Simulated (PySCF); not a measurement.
**C$_{7}$H$_{7}$NO$_{2}$: full NMR table**

```yaml
Formula: C7H7NO2
SMILES: C/N=C/c1cccc(=O)o1
Degrees_of_unsaturation: 5
Carbon_signals: 7
Proton_signals: 5
```

Atom-mapped SMILES (the numbers label the heavy atoms): `[CH3:1]/[N:2]=[CH:3]/[c:4]1[cH:5][cH:6][cH:7][c:8](=[O:9])[o:10]1`. Each H is labelled by its parent atom.

- geometry from GFN2-xTB
- shielding tensors at PBE0/pcSseg-1 (GIAO)
- run in PySCF 2.14.0 with density-fitted response routines
- single conformer, in vacuum, one averaged value for each set of equivalent atoms, non-relativistic

Scale: 1H, 13C vs TMS; 15N against NH3; 17O against H2O (reference shieldings calculated alike).

```tsv
carbon	δC, type	δH (multiplicity)	HMBC from (2–3 bonds)	span of the C tensor (ppm)
C1	52.2, CH3	4.00 (s)	H(C3)	62
C3	161.3, CH	8.07 (s)	H(C5), H(C1)	168
C4	166.8, C	–	H(C3), H(C6), H(C5)	172
C5	109.2, CH	7.29 (d)	H(C3), H(C6), H(C7)	206
C6	149.1, CH	7.52 (m)	H(C5), H(C7)	254
C7	125.0, CH	6.46 (d)	H(C6), H(C5)	185
C8	163.2, C	–	H(C6), H(C7)	164
```

Other nuclei:
```tsv
atoms	nucleus	environment	δ (ppm)	σ (ppm)
N2	15N	imine nitrogen	403.2	-135.4
O9	17O	carbonyl oxygen	423.6	-87.5
O10	17O	ring oxygen	305.3	30.8
```

1. Carbon types of the structure: 2 × C, 4 × CH, 1 × CH3, which accounts for all hydrogens.
2. δC 166.8: unsaturated ring carbon.
3. δC 163.2: ring carbonyl carbon.
4. δC 161.3: C=N carbon.
5. δC 149.1, 125.0, 109.2: unsaturated ring CH.
6. δH 4.00: hydrogen on a methyl carbon bonded to N; its carbon carries N, which withdraws density.

Shifts are as computed. Against solution values, carbons near 30 ppm lie about +3 ppm off and those near 130 ppm about +5 ppm. Of 1309 compounds with measured shifts, 239 miss one by over three times the rms of a fit or turn the order of signals round; such compounds aren't used in these exercises. Unscaled 17O shifts of doubly bonded oxygen tend to come out too high, by tens of ppm or more. Experimental scales use liquid or dissolved standards, which lie at an offset from isolated NH3 (liquid NH3: subtract about 20 ppm) and H2O (liquid H2O: subtract about 36 ppm). Unscaled 15N shifts of sp2 nitrogen come out 20 to 40 ppm too high even then. No couplings were computed; multiplicities are counted from neighbouring protons, with m where these are inequivalent, close in shift, in a saturated or five-membered ring or joined by F or P, and br s for small geminal =CH2 splittings.

The PBE0/pcSseg-1 NMR shielding run behind this (17 atoms in its input) took 38 s (wall time) on one thread of Arm Neoverse V1, with a peak memory of 0.98 GiB. The host was shared with other jobs.
